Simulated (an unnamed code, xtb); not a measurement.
## Ranking isomers of C3H3FO2Sn

3 gas-phase structures of C3H3FO2Sn, from a drawn sample of its isomers (lower ones may exist). Each was relaxed with GFN2-xTB:

A. `[F][Sn-]1[O]C=CC=[O+]1`, a singlet
B. a singlet given by its coordinates
C. `FC1=[O+][SnH-][O]C=C1`, a singlet

B (Å):

| atom | x (Å) | y (Å) | z (Å) |
| --- | --- | --- | --- |
| C | -1.4474 | 1.5157 | -2.1805 |
| C | -0.1754 | 1.2301 | -1.8276 |
| C | 0.0973 | 0.7856 | -0.4636 |
| F | 2.2861 | -1.5705 | -2.3942 |
| O | 1.2252 | 0.4991 | -0.0781 |
| O | 0.8642 | 1.3319 | -2.6262 |
| Sn | 2.7765 | 0.4170 | -2.0134 |
| H | -1.6836 | 1.8284 | -3.1813 |
| H | -2.2509 | 1.4283 | -1.4744 |
| H | -0.7500 | 0.7154 | 0.2290 |

Close contacts (Å): C1–C2 1.35, C2–C3 1.46, C2–O6 1.31, C3–O5 1.23, F4–Sn7 2.08, O5–Sn7 2.48, O6–Sn7 2.21, C1–H8 1.07, C1–H9 1.07, C3–H10 1.10.

**Question.** Which do you expect lowest at r2SCAN-D4/def2-SVP, and how would the others follow?

**Answer.** Calculated order at r2SCAN-D4/def2-SVP: A (0.000), B (0.557), C (1.014) eV.

Energies above the lowest of each column, in eV; the last columns are at PBE0-D4/def2-SVP geometries:

| structure | GFN2-xTB | HF/STO-3G | r2SCAN-D4/def2-SVP | PBE0-D4/def2-SVP | CCSD(T)/def2-SVP + ΔMP2/def2-TZVPP |
| --- | --- | --- | --- | --- | --- |
| A | 0.000 | 0.265 | 0.000 | 0.000 | 0.000 |
| B | 0.680 | 0.963 | 0.557 | 0.618 | 0.398 |
| C | 1.364 | 0.000 | 1.014 | 1.143 | 1.489 |

CCSD(T)/def2-SVP + ΔMP2/def2-TZVPP puts A lowest; HF/STO-3G picks C. The ΔMP2 step shifts differences by up to 0.311 eV, which makes them less sure. Atoms past krypton carry core potentials in the def2 sets, without spin–orbit terms. ΔMP2 is the change of the MP2 energy from the smaller to the larger basis.

Programs: unnamed code, xtb 6.7.1.

Wall times with 10 atoms in the input: unnamed code (15 runs), 0.56 to 39 s each. They ran on 2 threads of Intel Xeon 6975P-C (Granite Rapids). The hosts were shared, so the times are rough. The unnamed code was a development build.
